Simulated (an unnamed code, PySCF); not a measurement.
Reaction R1 + R2 → P1, each structure at its B3LYP-D3(BJ)/def2-SVP stationary point, reached from a drawn start (curvature not checked).
R1, HF (SMILES F) (charge 0, multiplicity 1, Z-matrix in Å and degrees):
```
F
H 1 0.9247
```
R2, FH7O7Si2 (SMILES F.O[Si](O)(O)O[Si](O)(O)O) (charge 0, multiplicity 1):
```
atom    x (Å)    y (Å)    z (Å)
----  -------  -------  -------
O      2.4814  -0.0101   1.0693
Si     0.9969  -0.6201   0.7612
O      1.0348  -1.1791  -0.8281
O      0.6111  -1.7781   1.8578
O     -0.2219   0.4984   0.8170
Si    -1.6277   0.7406   0.0050
O     -1.7792   2.3402  -0.3506
O     -1.4886  -0.2546  -1.3309
O     -2.9971   0.2636   0.7733
H      2.9461   0.2872   0.2634
H      0.1598  -1.1037  -1.2645
H      1.3418  -2.3285   2.1628
H     -0.9585   2.8353  -0.4605
H     -2.3079  -0.4945  -1.7812
H     -3.3862   0.8831   1.4015
F      2.9543   0.2801  -1.5849
H      2.2411  -0.3594  -1.5107
```
P1, F2H8O7Si2 (SMILES F.F.O[Si](O)(O)O[Si](O)(O)O) (charge 0, multiplicity 1):
```csv
atom,x (Å),y (Å),z (Å)
O,1.8250,2.5028,0.3292
Si,1.1166,1.0938,0.8015
O,1.7392,-0.2378,-0.0114
O,1.3760,0.7288,2.3813
O,-0.4700,1.2351,0.3962
Si,-1.4380,0.3628,-0.6372
O,-2.4452,1.4152,-1.3999
O,-0.3808,-0.4371,-1.6342
O,-2.3438,-0.7653,0.1341
H,2.7718,2.5844,0.4954
H,1.2391,-0.3342,-0.8603
H,1.0142,1.3262,3.0455
H,-2.1003,2.2989,-1.5728
H,-0.5168,-1.4127,-1.6969
H,-3.2387,-0.5164,0.3905
F,0.8604,-2.3969,0.8397
H,1.3267,-1.5715,0.5946
F,-0.3842,-3.0047,-1.2211
H,0.0487,-2.8713,-0.3740
```

P less R. No zero-point or thermal terms. One arrangement of each flexible species, with no search for the lowest. No counterpoise correction.

Cores are frozen in the correlated methods.

The values were computed with the unnamed code with Gaussian orbitals; PySCF for the D3/D4 terms. All values are computed, each at the level named.

**Question.** What reaction energy does CCSD/cc-pV(D+d)Z give?

**Answer.** -11.3 kcal/mol

**Question.** What reaction energy does CCSD(T)/cc-pV(D+d)Z give?

**Answer.** -12.3 kcal/mol

**Question.** What is the computed reaction energy (B3LYP-D4/def2-TZVPP)?

**Answer.** -10.1 kcal/mol
